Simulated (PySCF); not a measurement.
C₃H₇F₃Si₂.
Bonds: F1–C2, C2–F3, C2–F4, C2–Si5, Si5–C6, C6–Si7, Si7–C8, Si5–C8. Hydrogens: H9 on Si5; H10, H11 on C6; H12, H13 on Si7; H14, H15 on C8.

Torsions of this conformer, `[F:1][C:2]([F:3])([F:4])[SiH:5]1[CH2:6][SiH2:7][CH2:8]1`: F1–C2–Si5–C6 -72°.

The closed-shell ground state was solved at several levels (PySCF, density fitting, gas phase, non-relativistic). Geometry: PBE0-D3(BJ)/def2-SVP, one conformer, isolated molecule.

```json
{"level": "mPW1PW91/pcSseg-1", "basis functions": "185", "HOMO (eV)": "-8.21", "LUMO (eV)": "-0.07", "gap (eV)": "8.14", "dipole (D)": "2.52"}
{"level": "B3LYP/def2-SVPD", "basis functions": "233", "HOMO (eV)": "-7.96", "LUMO (eV)": "-0.46", "gap (eV)": "7.50", "dipole (D)": "2.62"}
```

(1) Estimate the row for PBE0/pcSseg-1, a basis of 185 functions; the other rows only guide the guess.

(2) Over all these levels, which gives the widest orbital gap and which the narrowest?

(3) How far do the dipole and the HOMO energy spread over the levels?

## Answers

(1) HOMO -8.17 eV, LUMO -0.09 eV, gap 8.08 eV, dipole 2.49 D.

(2) mPW1PW91/pcSseg-1 (global hybrid, 25 % exact exchange) has the widest, 8.14 eV, and B3LYP/def2-SVPD (global hybrid, 20 % exact exchange) the narrowest, 7.50 eV. Functional and basis both differ between the two, so the spread mixes both effects.

(3) The dipole runs from 2.49 to 2.62 D (mean 2.54 D) and the HOMO from -8.21 to -7.96 eV.

Wall time of the runs with 15 atoms in the input: PBE0/pcSseg-1 NMR shielding, 23 s; mPW1PW91/pcSseg-1 NMR shielding, 23 s; TDDFT B3LYP/def2-SVPD, 5.1 min. They ran on one thread of Arm Neoverse V2. This isn't a like-for-like benchmark. The hosts were shared with other jobs.
